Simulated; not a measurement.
Results of a calculation; reference values are marked as such.
Exchange energies: the exact (Fock) value of the Kohn-Sham orbitals and density-functional approximations, as 100 (|E| - |E exact|)/|E exact|, negative where the magnitude is too small. Species: B2+ [He] 2s1; Si3+ [Ne] 3s1; Re2+ [Xe] 4f14 5d5; I5+ [Kr] 4d10 5s2. Code: a radial shooting solver on a logarithmic mesh with Libxc functionals. Model: non-relativistic Kohn-Sham, exchange-only B88, spin-polarised, spherical densities, point nucleus. Every spin shell is full or empty, so the densities are truly spherical. Functionals are evaluated on that one density, not self-consistently.

functional	B2+	Si3+	Re2+	I5+
exact (hartree)	-3.22077	-19.4750	-309.630	-172.217
LDA	-13.35	-8.43	-3.83	-4.77
PBE	-1.25	-0.56	-0.26	-0.42
PBEsol	-5.58	-3.65	-1.76	-2.23
revPBE	+0.08	-0.07	-0.16	-0.28
RPBE	+0.37	+0.09	-0.13	-0.23
WC	-3.29	-1.70	-0.55	-0.85
AM05	-10.41	-7.26	-3.62	-4.44
B86b	-0.35	+0.09	+0.10	-0.01
EV93	+4.48	+1.53	-0.40	-0.30
revTPSS	+0.26	-0.35	-0.82	-0.92

Cost: 4 timed runs behind this needed 0.07 to 0.28 s of wall time each, on one thread (processor not recorded).
